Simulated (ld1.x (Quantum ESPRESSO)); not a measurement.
**BP86 ultrasoft dataset for Zr, scalar-relativistic all-electron reference.**

* Element: zirconium (Zr)
* Generator: ld1.x (Quantum ESPRESSO) 7.5
* Type: ultrasoft
* Functional: BP86
* Relativity: scalar-relativistic
* Frozen core: [Ar] 3d10
* Valence charge: 12
* Reference configuration: 4s2 4p6 4d2 5s1.5 5p0 (charge +0.5)
* Partial waves: 4s (bound): rcut 1.55, rcutus 1.65 bohr; 5s (bound): rcut 1.55, rcutus 1.65 bohr; 4p (bound): rcut 1.95, rcutus 2.50 bohr; 5p (bound, empty): rcut 1.95, rcutus 2.50 bohr; 4d (bound): rcut 2.90, rcutus 3.15 bohr; 4d channel at 0.85 Ry: rcut 2.90, rcutus 3.15 bohr
* Local potential: all-electron potential smoothed inside 1.55 bohr (lloc = -1)
* Core correction: none
* Augmentation charge: PSQ, inside the norm-conserving radii

What the tests gave:

```json
{
 "Largest excitation error": "+300 meV (all-electron minus pseudo) for 4s2 4p5 4d2 5s2 5p0, out of 7 test configurations",
 "Lowest eigenvalue of the overlap operator": "-0.43 (p channel); it is negative, so in a basis up to 400 Ry S is not positive definite and the file is unfit for use",
 "Density cutoff estimated by the generator": "141 Ry"
}
```

The ghost test of this file was not conclusive. Its overlap operator is not positive definite in a basis up to 400 Ry (lowest eigenvalue p -0.43), so the file is unfit for use: the generalised eigenproblem breaks down once the basis is large enough, and its test numbers describe a broken file.

Generation and tests took about 4.3 s on one core of a shared server CPU.
